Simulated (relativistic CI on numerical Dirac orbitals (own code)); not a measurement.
## No⁴¹⁺: computed level list

Calculated at this level of theory: Dirac-Coulomb-Breit CI, separate exchange-only KLI orbitals for each configuration, QED by a radiative potential, unscaled Slater integrals (own radial code, finite nucleus).

Configurations in the expansion (outside the closed core [Kr]): 4d10 4f14 5s, 4d10 4f14 5p, 4d10 4f14 5d, 4d10 4f13 5s2, 4d10 4f14 5f, 4d10 4f12 5s 5p2, 4d10 4f14 5g, 4d10 4f13 5s 5p, 4d10 4f13 5p2, 4d10 4f12 5s2 5p, 4d10 4f12 5s 5d2, 4d10 4f13 5p 5d, 4d10 4f13 5s 5d, 4d10 4f14 6s, 4d10 4f12 5s2 5d, 4d9 4f14 5s2. Levels of other configurations are missing.

The lowest level is 4d10 4f14 5s 2S_1/2, with 100 % of that term; Hund's rules for 4d10 4f14 5s give 2S with J = 1/2, in agreement.

```tsv
No.	Configuration	Term	J	E (Ry)	%	Lifetime (s)	jj configuration (%)
1	4d10 4f14 5s	2S	1/2	0.0000	100		5s (100)
2	4d10 4f14 5p	2P°	1/2	6.6676	100	1.50e-11	5p1/2 (100)
3	4d10 4f14 5p	2P°	3/2	17.5448	100	8.10e-13	5p3/2 (100)
4	4d10 4f13 5s2	2F°	7/2	20.4739	100		4f7/2^7 (100)
5	4d10 4f13 5s2	2F°	5/2	22.0686	100		4f5/2^5 4f7/2^8 (100)
6	4d10 4f13 5s 5p	4D	7/2	26.3741	32	2.73e-09	4f7/2^7 5s 5p1/2 (100)
7	4d10 4f13 5s 5p	2G	7/2	26.8502	33	3.84e-11	4f7/2^7 5s 5p1/2 (99)
8	4d10 4f13 5s 5p	2G	9/2	26.8545	40	3.49e-11	4f7/2^7 5s 5p1/2 (100)
9	4d10 4f13 5s 5p	2D	5/2	26.8842	38	3.49e-11	4f7/2^7 5s 5p1/2 (99)
10	4d10 4f14 5d	2D	3/2	27.6969	99	4.53e-13	5d3/2 (99)
11	4d10 4f13 5s 5p	4G	5/2	27.9868	56	1.15e-09	4f5/2^5 4f7/2^8 5s 5p1/2 (100)
12	4d10 4f13 5s 5p	2G	7/2	28.4671	42	3.44e-11	4f5/2^5 4f7/2^8 5s 5p1/2 (99)
13	4d10 4f13 5s 5p	2D	5/2	28.4859	30	3.72e-11	4f5/2^5 4f7/2^8 5s 5p1/2 (99)
14	4d10 4f13 5s 5p	4F	3/2	28.5372	46	1.75e-11	4f5/2^5 4f7/2^8 5s 5p1/2 (98)
15	4d10 4f14 5d	2D	5/2	29.6834	100	1.65e-12	5d5/2 (100)
16	4f13 5p2(1S)	2F°	7/2	33.9075	37	6.20e-12	4f7/2^7 5p1/2^2 (100)
17	4f13 5p2(1S)	2F°	5/2	35.5472	41	6.14e-12	4f5/2^5 4f7/2^8 5p1/2^2 (100)
18	4d10 4f13 5s 5p	4G	11/2	37.3153	100	5.34e-08	4f7/2^7 5s 5p3/2 (100)
19	4d10 4f13 5s 5p	2D	3/2	37.4458	73	2.14e-09	4f7/2^7 5s 5p3/2 (99)
20	4d10 4f13 5s 5p	4D	5/2	37.4920	39	6.05e-11	4f7/2^7 5s 5p3/2 (99)
21	4d10 4f13 5s 5p	2F	7/2	37.5644	34	5.75e-11	4f7/2^7 5s 5p3/2 (100)
22	4d10 4f13 5s 5p	4F	9/2	37.5752	56	8.35e-11	4f7/2^7 5s 5p3/2 (100)
23	4d10 4f13 5s 5p	2D	5/2	38.3049	69	6.27e-13	4f7/2^7 5s 5p3/2 (99)
24	4d10 4f13 5s 5p	2G	9/2	38.3564	72	5.70e-13	4f7/2^7 5s 5p3/2 (99)
25	4d10 4f13 5s 5p	2F	7/2	38.5352	69	5.52e-13	4f7/2^7 5s 5p3/2 (99)
26	4d10 4f13 5s 5p	4D	1/2	38.7999	100	4.32e-08	4f5/2^5 4f7/2^8 5s 5p3/2 (100)
27	4d10 4f13 5s 5p	4D	3/2	38.9554	61	4.32e-11	4f5/2^5 4f7/2^8 5s 5p3/2 (99)
28	4d10 4f13 5s 5p	2G	9/2	39.0380	61	6.62e-11	4f5/2^5 4f7/2^8 5s 5p3/2 (99)
29	4d10 4f13 5s 5p	4F	5/2	39.1361	49	1.24e-10	4f5/2^5 4f7/2^8 5s 5p3/2 (99)
30	4d10 4f13 5s 5p	4F	7/2	39.1733	32	3.83e-11	4f5/2^5 4f7/2^8 5s 5p3/2 (100)
31	4d10 4f13 5s 5p	2D	3/2	39.8678	72	6.19e-13	4f5/2^5 4f7/2^8 5s 5p3/2 (99)
32	4d10 4f13 5s 5p	2G	7/2	39.9770	69	5.69e-13	4f5/2^5 4f7/2^8 5s 5p3/2 (99)
33	4d10 4f13 5s 5p	2F	5/2	40.1203	70	5.49e-13	4f5/2^5 4f7/2^8 5s 5p3/2 (99)
34	4d10 4f14 5f	2F°	5/2	42.0726	100	9.24e-13	5f5/2 (100)
35	4d10 4f14 5f	2F°	7/2	42.5971	100	1.20e-12	5f7/2 (100)
36	4f13 5p2(3P)	4F°	9/2	44.4030	55	7.50e-13	4f7/2^7 5p1/2 5p3/2 (100)
37	4f13 5p2(3P)	2F°	5/2	44.4980	48	7.44e-13	4f7/2^7 5p1/2 5p3/2 (99)
38	4f13 5p2(1D)	2H°	11/2	44.5267	65	1.15e-12	4f7/2^7 5p1/2 5p3/2 (97)
39	4f13 5p2(1D)	2P°	3/2	44.5302	59	1.15e-12	4f7/2^7 5p1/2 5p3/2 (96)
40	4f13 5p2(1D)	2D°	5/2	44.6213	69	1.07e-12	4f7/2^7 5p1/2 5p3/2 (97)
41	4f13 5p2(3P)	2G°	7/2	44.6247	42	7.69e-13	4f7/2^7 5p1/2 5p3/2 (99)
42	4f13 5p2(1D)	2F°	7/2	44.7243	54	9.92e-13	4f7/2^7 5p1/2 5p3/2 (97)
43	4f13 5p2(1D)	2G°	9/2	44.7860	69	1.04e-12	4f7/2^7 5p1/2 5p3/2 (97)
44	4f13 5p2(3P)	4F°	3/2	45.9057	75	7.85e-13	4f5/2^5 4f7/2^8 5p1/2 5p3/2 (99)
45	4f13 5p2(1D)	2P°	1/2	46.0864	66	1.10e-12	4f5/2^5 4f7/2^8 5p1/2 5p3/2 (97)
```

Energies count from the lowest computed level; ° marks odd parity; lifetimes are radiative, by E1, M1, E2, M2 decay to levels of this space only; some are left blank where a channel outside the calculation adds to the decay or the decay crosses a small, uncertain gap. Percentages are summed over parent terms; the parents shown are those of the largest component, closed shells are left out there. Filled j subshells are mostly left out of the jj labels.

The mean weight of the leading LS term, summed over parents, in these 45 levels is 65 %, and that of the leading jj configuration (from the same eigenvectors) 99 %, so jj coupling describes them better and the LS labels are nominal.

At this charge energies of transitions that change n are usually good to better than 1 %, and those within a shell (Δn = 0) to a few per cent.

LS names give the leading component of a level, which can be under half, so a name can repeat, a term be missing and a line seem to break the LS rules.

Cost: the calculation behind this took 1.2 s of wall time on one thread (processor not recorded).
